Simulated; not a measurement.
Ideal-gas functions of CH₃Cl₃NTa, SMILES `C[N]=[Ta]([Cl])([Cl])[Cl]` at 600 K and 1 bar, from a frequency run at PBE0-D4/def2-TZVP.

Molar mass 316.35 g/mol, point group C3 (symmetry number 3), electronic degeneracy 1, moments of inertia 505.832, 506.134, 517.616 u Å². Harmonic wavenumbers (cm⁻¹, unscaled): 54, 90, 91, 102, 102, 118, 312, 312, 387, 405, 405, 625, 1107, 1107, 1391, 1442, 1470, 1470, 3023, 3096, 3096.

Use S(trans) = R[1.5 ln M + 2.5 ln T − 1.1517]; rotational temperatures θ = 24.2544 K / I; S(rot) = R[ln(√π/σ · √(T³/θAθBθC)) + 1.5]; for each mode x = 1.438777 ν̃/T, S = R[x/(eˣ − 1) − ln(1 − e⁻ˣ)] and H = RT x/(eˣ − 1); 1 cm⁻¹ = 0.0119627 kJ/mol; R = 8.31446 J/(mol·K).

Question: By hand: the entropy, in J/(mol·K).

Answer: Translation 195.2. Rotation: θ = 0.0479, 0.0479, 0.0469 K, giving 125.9. Vibration, mode by mode: 25.32, 21.08, 20.99, 20.04, 20.04, 18.84, 10.92, 10.92, 9.23, 8.88, 8.88, 5.69, 2.28, 2.28, 1.32, 1.20, 1.14, 1.14, 0.05, 0.04, 0.04, in all 190.3. Electronic 0.0. Sum 511.4 J/(mol·K).

Question: By hand: H − E and G − E in kJ/mol, counted from the electronic energy.

Answer: Zero-point energy ½ × 20205 × 0.0119627 = 120.9; thermal vibration 48.8; translation, rotation and pV give 4 RT = 20.0. H − E = 189.7 kJ/mol, and G − E = 189.7 − 600 × 511.4/1000 = -117.1 kJ/mol.

Vibration gives 37 % of the entropy, 126.3 J/(mol·K) of it from the modes under 150 cm⁻¹: soft modes count most, and the harmonic formula is weakest for them.

Wall-clock times of runs on this molecule (9 atoms): PBE0-D4/def2-TZVP relaxation, 3.8 min; PBE0-D4/def2-TZVP vibrational analysis, 4.7 min. They ran on 4 threads of Arm Neoverse V2. The hosts were shared with other jobs. The program was a development build.
